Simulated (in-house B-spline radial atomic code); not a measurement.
Radial electron density of Hs IX (Hs8+), [Rn] 5f14. Computed with a B-spline radial code for spherical atoms: scalar-relativistic (X2C) M06-2X, spin-polarised, spherical fractional occupations, exact exchange averaged over the configuration, Fermi nucleus of rms radius 5.96664 fm.

One-electron X2C: radii and densities carry no picture-change correction, so inner-shell <1/r> comes out high (for 1s by about 2 % at Z = 33, 5 % at 54, 10 % at 75, 30 % at 118) and <r> low.

Columns: r (bohr), 4πr²n(r) (electrons per bohr), bar.

```
0.000185    19.21 ####
0.000229    24.32 #####
0.000284    30.45 ######
0.000351    37.59 #######
0.000435    46.11 #########
0.000539    56.07 ###########
0.000667    67.56 #############
0.000826    80.77 ################
 0.00102    95.42 ###################
 0.00127    112.1 ######################
 0.00157    129.2 #########################
 0.00194    146.4 #############################
  0.0024    162.7 ################################
 0.00297    176.6 ###################################
 0.00368    186.2 ####################################
 0.00456    189.6 #####################################
 0.00565    185.7 ####################################
 0.00699    174.9 ##################################
 0.00865    159.9 ###############################
  0.0107    146.3 #############################
  0.0133    141.5 ############################
  0.0164      152 ##############################
  0.0203    177.5 ###################################
  0.0252    208.1 #########################################
  0.0312    224.4 ############################################
  0.0386    214.2 ##########################################
  0.0478    187.1 #####################################
  0.0592    174.2 ##################################
  0.0732    194.1 ######################################
  0.0907    220.2 ###########################################
   0.112    206.2 ########################################
   0.139    161.8 ################################
   0.172    148.7 #############################
   0.213    168.3 #################################
   0.264    153.9 ##############################
   0.327    99.66 ####################
   0.404    67.88 #############
   0.501    67.32 #############
    0.62    61.58 ############
   0.767    44.56 #########
    0.95    29.02 ######
    1.18       17 ###
    1.46    7.588 #
     1.8     2.26 
    2.23   0.3789 
    2.76   0.0322 
    3.42 0.001169 
    4.24 1.26e-05
```

On this grid the curve has 4 maxima, near 0.00456, 0.0312, 0.0907, 0.213 bohr.

The 6p down radial function P(r) = rR(r), positive near the nucleus:

| r (bohr) | P |
| --- | --- |
| 0.000229 | 0.001412 |
| 0.000351 | 0.002412 |
| 0.000539 | 0.004095 |
| 0.000826 | 0.006975 |
| 0.00127 | 0.01205 |
| 0.00194 | 0.02084 |
| 0.00297 | 0.03622 |
| 0.00456 | 0.06251 |
| 0.00699 | 0.1044 |
| 0.0107 | 0.1631 |
| 0.0164 | 0.2249 |
| 0.0252 | 0.2393 |
| 0.0386 | 0.1186 |
| 0.0592 | -0.1571 |
| 0.0907 | -0.3149 |
| 0.139 | 0.04631 |
| 0.213 | 0.4343 |
| 0.327 | -0.1705 |
| 0.501 | -0.5748 |
| 0.767 | 0.4857 |
| 1.18 | 1.102 |
| 1.8 | 0.5244 |
| 2.76 | 0.06803 |
| 4.24 | 0.001377 |

The run behind this took 4.7 s (wall time) on one thread (processor not recorded).
